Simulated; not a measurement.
Results of a calculation; reference values are marked as such.
The bohrium ion Bh4+, configuration [Rn] 5f13 6d4 (not the ground configuration). Code: a radial shooting solver on a logarithmic mesh with Libxc functionals. Model: scalar-relativistic Kohn-Sham, PBEsol, spin-polarised, spherical densities, finite nucleus; open shells are filled with parallel spins first (spin-orbit coupling, left out, can overturn this in heavy ions); Fermi nuclear charge, rms radius 5.97 fm (estimated from 0.836 A^(1/3) + 0.57 fm).

X-ray form factor f0, the Fourier transform of the density (f0(0) = 103):

sin(theta)/lambda (1/angstrom),f0 (electrons)
0.05,102.125
0.1,99.643
0.15,95.930
0.2,91.456
0.25,86.660
0.3,81.865
0.4,72.989
0.5,65.437
0.6,59.133
0.8,49.371
1,42.260
1.25,35.747
1.5,30.748
2,22.921

Run time: the run behind this needed 0.29 s on one thread (processor not recorded).
